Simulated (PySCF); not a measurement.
All of these have the formula C4H5Br. Computed, not measured: TDDFT B3LYP/def2-SVPD, vertical, gas phase, core orbitals frozen in the response (PySCF 2.14.0, density-fitted response routines). Geometries: PBE0-D3(BJ)/def2-SVP; one conformer of each isolated species. Triplets are in the Tamm–Dancoff approximation. Relativistic effects are left out although some hold elements past zinc.

Question: Rank by computed lowest singlet excitation energy, lowest first.
A. `Br/C=C/C=C`
B. `BrC=C1CC1`
C. `C=C1C[C@H]1Br`
D. `C#C[C@H](C)Br`

Answer: C (5.04 eV), A (5.16 eV), D (5.32 eV), B (5.52 eV).

| SMILES | S1 (eV) | gap (eV) | HOMO (eV) | first f ≥ 0.01 (nm) | T1 (eV) | f (S1) | S1 mainly |
| --- | --- | --- | --- | --- | --- | --- | --- |
| C=C1C[C@H]1Br | 5.04 | 6.05 | -7.33 | 246 | 4.02 | 0.014 | H→L (87%) |
| C=C/C=C/Br | 5.16 | 5.08 | -6.54 | 240 | 2.99 | 0.687 | H→L (94%) |
| C#C[C@H](C)Br | 5.32 | 6.41 | -7.62 | 230 | 4.58 | 0.004 | H-1→L (74%) |
| BrC=C1CC1 | 5.52 | 6.32 | -6.85 | 206 | 4.06 | 0.001 | H→L+1 (98%) |

H and L stand for HOMO and LUMO.

- `C=C1C[C@H]1Br`: Löwdin shares by element: HOMO bromine 56%, carbon 34% or more; LUMO carbon 52% or more, bromine 27% (atoms not listed hold the other 21%).
- `C=C/C=C/Br`: Löwdin shares by element: HOMO carbon 56% or more, bromine 24% (atoms not listed hold the other 19%); LUMO carbon 81% (atoms not listed hold the other 19%).
- `C#C[C@H](C)Br`: Löwdin shares by element: HOMO bromine 58%, carbon 36% or more; LUMO bromine 46%, carbon 46% or more.
- `BrC=C1CC1`: Löwdin shares by element: HOMO carbon 47% or more, bromine 42%; LUMO carbon 63% or more, bromine 10% (atoms not listed hold the other 27%).

Timing: 4 timed runs behind this (TDDFT B3LYP/def2-SVPD; inputs of 10 atoms) took 44 s to 3.3 min of wall time each, on one thread (processor not recorded).
